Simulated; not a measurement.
Calculated with an electronic-structure code (gas phase, PBE0-D4/def2-TZVP geometries, no zero-point term in ΔE). CCSD(T)/CBS is the MP2 limit (def2-TZVPP, def2-QZVPP) plus CCSD(T) − MP2 in def2-TZVPP, frozen cores. This one scheme is used for every species. DFT in def2-TZVPP. For As outer-core shells are correlated without core-valence functions, which leaves a few kJ/mol of doubt a bond. Scalar relativity is left out up to krypton. One conformer a species, not always the lowest.

`C[AsH]C[SiH3]` + `[SH][AlH][SH]` → `[SiH3][S][AlH][SH]` + `C[AsH]C`  (ligand exchange at the Si–C bond)

`C[AsH]C[SiH3]`:

Cartesian coordinates in Å:
```
C -0.994 -2.173 0.155
As -1.287 -0.257 -0.190
C 0.600 0.276 -0.440
Si 0.887 2.094 -0.109
H -0.205 -2.336 0.888
H -1.923 -2.616 0.515
H -0.722 -2.655 -0.785
H -1.350 0.144 1.282
H 1.246 -0.325 0.204
H 0.858 0.052 -1.479
H 2.280 2.485 -0.459
H -0.051 2.923 -0.913
H 0.661 2.390 1.332
```

`[SH][AlH][SH]`:

Cartesian coordinates in Å:
```
S -1.505 -1.478 -0.008
Al 0.130 -0.039 0.003
S -0.444 2.062 -0.034
H -0.658 -2.522 0.021
H 1.639 -0.491 0.035
H 0.838 2.468 -0.017
```

`[SiH3][S][AlH][SH]`:

Z-matrix (Å, degrees):
```
Si
S 1 2.135
H 1 1.482 2 106.6
H 1 1.487 2 111.4 3 -119.2
H 1 1.485 2 111.3 3 119.7
Al 2 2.181 1 102.5 3 177.9
S 6 2.179 2 123.9 1 -5.9
H 6 1.572 2 118.0 1 174.0
H 7 1.344 6 95.6 2 -4.4
```

`C[AsH]C`:

```xyz
10

C    -0.726    1.285    0.229
As    0.677    0.104    0.946
C     0.787   -1.125   -0.588
H    -0.288    1.909   -0.551
H    -1.090    1.935    1.026
H    -1.559    0.719   -0.187
H    -0.274   -0.769    1.760
H     1.297   -0.614   -1.406
H     1.377   -1.998   -0.307
H    -0.200   -1.446   -0.922
```

Question: Is it downhill or uphill in electronic energy at CCSD(T)/CBS, and by how much? (Estimate.)

Answer: the program gave: Downhill: ΔE = -61.0 kJ/mol.

Question: What do these levels give: ωB97X-V, B2PLYP, CAM-B3LYP, MP2/def2-SVP, CCSD/def2-SVP, MP2/def2-QZVPP? (An estimate is asked.)

Answer: the program gave: ωB97X-V -60.7, B2PLYP -60.5, CAM-B3LYP -57.6, MP2/def2-SVP -58.5, CCSD/def2-SVP -56.2, MP2/def2-QZVPP -63.5 kJ/mol.

Largest T1 diagnostic among the species: 0.012.

Leaving LDA and LC-ωPBE aside and taking each functional with its dispersion term where it has one, the values, not all of them listed here, spread over 5.2 kJ/mol, from r2SCAN0-D4 to CAM-B3LYP-D4. At CCSD(T), def2-SVP lies +4.7 kJ/mol from the extrapolated value and def2-TZVPP +2.6 kJ/mol. From BLYP to BHLYP (50 % exact exchange), in def2-TZVPP and without D4, ΔE moves by −3.0 kJ/mol.

Wall times of runs on species here (6 to 13 atoms): LC-wPBE/def2-TZVPP single point (3 runs), 3 to 4.7 s each on 2 to 4 threads; CCSD(T)/def2-SVP single point (4 runs), 1.7 to 11 s each on 2 to 4 threads; r2SCAN0-D4/def2-TZVPP single point (4 runs), 6 to 10 s each on 2 to 4 threads; CCSD(T)/def2-QZVPP single point, 12 s on one NVIDIA H100 GPU, with 2 threads; PBE0-D4/def2-TZVP relaxation (4 runs), 17 to 64 s each on 2 to 4 threads; PBE0-D4/def2-TZVP vibrational analysis (4 runs), 81 s to 3.7 min each on 2 to 4 threads. They ran on Arm Neoverse V1 or virtual AMD Turin (where recorded). Some hosts and some GPUs were shared with other jobs. The program was a development build.
